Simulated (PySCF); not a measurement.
**Excitation energy of Po by level of theory**

Po [Xe] 4f14 5d10 6s2 6p4 (3P) → Po [Xe] 4f14 5d10 6s1 6p5 (3P), as a difference of total energies. All numbers are calculated (PySCF 2.14, scalar relativity by spin-free X2C-1e, in x2c-QZVPPall). The calculations carry no spin-orbit coupling.

```tsv
method	excitation energy (cm⁻¹)
UHF	95923
TPSS	90788
MN15	93562
```

Spin-orbit coupling is strong in these open shells (close to jj coupling). The scalar numbers leave it out and a first-order estimate fails, so it can dominate the gap to the real levels.

The upper state lies above the first ionisation limit, where it may autoionise and the basis confines it.
